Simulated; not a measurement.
Cf3+, configuration [Rn] 5f8.5 6d0.5 (fractional occupations, a model configuration). Calculated with a radial shooting solver on a logarithmic mesh with Libxc functionals: scalar-relativistic Kohn-Sham, BP86, spin-polarised, spherical densities, finite nucleus; open shells are filled with parallel spins first (spin-orbit coupling, left out, can overturn this in heavy ions); Fermi nuclear charge, rms radius 5.84 fm (estimated from 0.836 A^(1/3) + 0.57 fm).

Local quantities along the radius. ELF = 1/(1 + alpha^2) is the electron localisation function; alpha = (tau - tau_W)/tau_unif compares the Pauli kinetic energy density with that of the uniform gas (summed over spins). tau is taken from the large components.

```
   r/bohr * ELF (the largest magnitude, 1, reaches the edge; | marks zero)
0.0006951 |                                                      *
0.0008092 |                                                      *
 0.000942 |                                                      *
 0.001097 |                                                      *
 0.001277 |                                                      *
 0.001486 |                                                      *
  0.00173 |                                                      *
 0.002014 |                                                      *
 0.002345 |                                                      *
 0.002752 |                                                      *
 0.003204 |                                                      *
 0.003729 |                                                      *
 0.004342 |                                                      *
 0.005054 |                                                     *
 0.005884 |                                                     *
  0.00685 |                                                    *
 0.007975 |                                                 *
 0.009284 |                                             *
  0.01081 |                                     *
  0.01258 |                            *
  0.01465 |                     *
  0.01705 |                  *
  0.01985 |                   *
  0.02311 |                        *
   0.0269 |                                *
  0.03132 |                                      *
  0.03646 |                                        *
  0.04245 |                                       *
  0.04941 |                                *
  0.05753 |                       *
  0.06751 |                  *
  0.07859 |                     *
  0.09149 |                              *
   0.1065 |                                     *
    0.124 |                                     *
   0.1444 |                             *
    0.168 |                  *
   0.1956 |                  *
   0.2278 |                            *
   0.2651 |                                     *
   0.3087 |                                      *
   0.3593 |                               *
   0.4183 |                   *
    0.487 |                *
   0.5669 |                          *
     0.66 |                                  *
   0.7684 |                                *
   0.8945 |                          *
    1.041 |                       *
    1.212 |                         *
    1.411 |                             *
    1.656 |                              *
    1.928 |                          *
    2.245 |                 *
    2.613 |       *
    3.042 |  *
    3.541 |*
    4.123 *
    4.799 *
    5.587 *
    6.505 *
```

On this mesh the ELF has minima near r = 0.017, 0.068, 0.20, 0.49, 1.0 bohr, which separate the shells, and maxima near 0.036 (0.75), 0.12 (0.69), 0.31 (0.71), 0.66 (0.64), 1.7 (0.57).

Self-consistent cycle (total energy in hartree, residual of the potential): 1: -32886.26862, 3e+01; 2: -32911.01316, 1e+01; 3: -32914.85952, 2e+00; 4: -32914.15232, 1e+00; 5: -32914.32743, 3e-01; 6: -32914.35937, 7e-02; 7: -32914.36140, 6e-03; 8: -32914.36141, 5e-03; 9: -32914.36145, 4e-04; 10: -32914.36145, 2e-04; 11: -32914.36145, 8e-05; 12: -32914.36145, 8e-06; 13: -32914.36145, 6e-08; 14: -32914.36145, 1e-08.

The calculation behind this needed 0.34 s on one thread (processor not recorded).
